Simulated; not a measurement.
`[CH3][AlH][C](=N)O` + H₂S → `N=C(O)S` + `[CH3][AlH2]`  (substitution at a C–Al bond)

Computed with an electronic-structure code on PBE0-D4/def2-TZVP structures; ΔE is electronic, products minus reactants. CBS: MP2 limit from def2 TZ/QZ plus the TZ coupled-cluster correction, frozen cores. This one scheme is used for every species. Functionals use def2-TZVPP. B3LYP here is the variant with VWN-RPA as its local correlation; programs differ in this. One conformer a species, not always the lowest.

`[CH3][AlH][C](=N)O`:

Z-matrix (Å, degrees):
```
C
Al 1 1.947
H 1 1.092 2 112.5
H 1 1.096 2 111.2 3 -120.8
H 1 1.096 2 111.2 3 120.7
C 2 1.993 1 114.5 3 179.4
H 2 1.584 1 124.2 3 -0.7
O 6 1.351 2 116.8 1 -179.8
N 6 1.272 2 125.3 1 0.2
H 8 0.972 6 106.6 2 -180.0
H 9 1.016 6 111.5 2 -0.0
```

H₂S:

```xyz
3

S     0.010    0.093    0.612
H    -0.212    0.888   -0.444
H     0.202   -0.981   -0.168
```

`N=C(O)S`:

Z-matrix (Å, degrees):
```
C
O 1 1.340
S 1 1.770 2 107.7
N 1 1.259 2 121.1 3 -180.0
H 2 0.968 1 105.9 3 180.0
H 3 1.340 1 95.0 2 180.0
H 4 1.012 1 113.9 2 180.0
```

`[CH3][AlH2]`:

Cartesian coordinates in Å:
```
C -0.628 -0.507 0.387
Al 0.719 0.621 -0.459
H -1.482 -0.704 -0.267
H -0.189 -1.481 0.633
H -0.999 -0.085 1.324
H 0.907 0.614 -2.038
H 1.672 1.542 0.420
```

```json
{"level": "PBE-D4", "ΔE (kcal/mol)": "7.4", "difference from CCSD(T)/CBS": "-2.5"}
{"level": "r2SCAN-D4", "ΔE (kcal/mol)": "7.3", "difference from CCSD(T)/CBS": "-2.6"}
{"level": "PBE0-D4", "ΔE (kcal/mol)": "7.5", "difference from CCSD(T)/CBS": "-2.4"}
{"level": "B3LYP-D4", "ΔE (kcal/mol)": "8.5", "difference from CCSD(T)/CBS": "-1.4"}
{"level": "ωB97X-V", "ΔE (kcal/mol)": "8.4", "difference from CCSD(T)/CBS": "-1.5"}
{"level": "ωB97M-V", "ΔE (kcal/mol)": "9.2", "difference from CCSD(T)/CBS": "-0.7"}
{"level": "B2PLYP", "ΔE (kcal/mol)": "8.8", "difference from CCSD(T)/CBS": "-1.1"}
{"level": "PBE", "ΔE (kcal/mol)": "7.4", "difference from CCSD(T)/CBS": "-2.5"}
{"level": "r2SCAN", "ΔE (kcal/mol)": "7.2", "difference from CCSD(T)/CBS": "-2.7"}
{"level": "PBE0", "ΔE (kcal/mol)": "7.4", "difference from CCSD(T)/CBS": "-2.5"}
{"level": "B3LYP", "ΔE (kcal/mol)": "8.5", "difference from CCSD(T)/CBS": "-1.4"}
{"level": "HF/def2-TZVPP", "ΔE (kcal/mol)": "8.1", "difference from CCSD(T)/CBS": "-1.8"}
{"level": "MP2/def2-TZVPP", "ΔE (kcal/mol)": "8.8", "difference from CCSD(T)/CBS": "-1.1"}
{"level": "SCS-MP2/def2-TZVPP", "ΔE (kcal/mol)": "8.8", "difference from CCSD(T)/CBS": "-1.1"}
{"level": "CCSD/def2-TZVPP", "ΔE (kcal/mol)": "9.9", "difference from CCSD(T)/CBS": "0.0"}
{"level": "CCSD(T)/def2-TZVPP", "ΔE (kcal/mol)": "9.8", "difference from CCSD(T)/CBS": "-0.1"}
{"level": "HF/def2-QZVPP", "ΔE (kcal/mol)": "8.3", "difference from CCSD(T)/CBS": "-1.6"}
{"level": "MP2/def2-QZVPP", "ΔE (kcal/mol)": "8.9", "difference from CCSD(T)/CBS": "-1.0"}
{"level": "SCS-MP2/def2-QZVPP", "ΔE (kcal/mol)": "9.0", "difference from CCSD(T)/CBS": "-0.9"}
{"level": "HF/CBS(def2)", "ΔE (kcal/mol)": "8.3", "difference from CCSD(T)/CBS": "-1.6"}
{"level": "MP2/CBS(def2)", "ΔE (kcal/mol)": "9.0", "difference from CCSD(T)/CBS": "-0.9"}
{"level": "CCSD/CBS(def2)", "ΔE (kcal/mol)": "10.1", "difference from CCSD(T)/CBS": "0.2"}
{"level": "CCSD(T)/CBS", "ΔE (kcal/mol)": "9.9", "difference from CCSD(T)/CBS": "0"}
```

Largest T1 diagnostic among the species: 0.014.

CCSD(T)/CBS has its own doubt, a few kJ/mol and more with outer-core shells, so smaller differences from it don't rank the levels.

Wall times of runs on species here (3 to 11 atoms): PBE-D4/def2-TZVPP single point (4 runs), 0.2 to 2.3 s each on 2 to 4 threads; B3LYP-D4/def2-TZVPP single point (4 runs), 0.25 to 4.1 s each on 2 to 4 threads; B97M-V/def2-TZVPP single point (3 runs), 0.55 to 6.5 s each on 2 threads; PBE0-D4/def2-TZVP relaxation (4 runs), 0.6 to 25 s each on 2 to 4 threads; CCSD(T)/def2-TZVPP single point (4 runs), 0.3 to 94 s each on 2 to 4 threads; CCSD(T)/def2-QZVPP single point (2 runs), 8 s to 6.2 min each on 2 threads. They ran on AMD EPYC 7R43 or Intel Xeon Platinum 8488C (where recorded). Some hosts were shared, and the program was a development build.
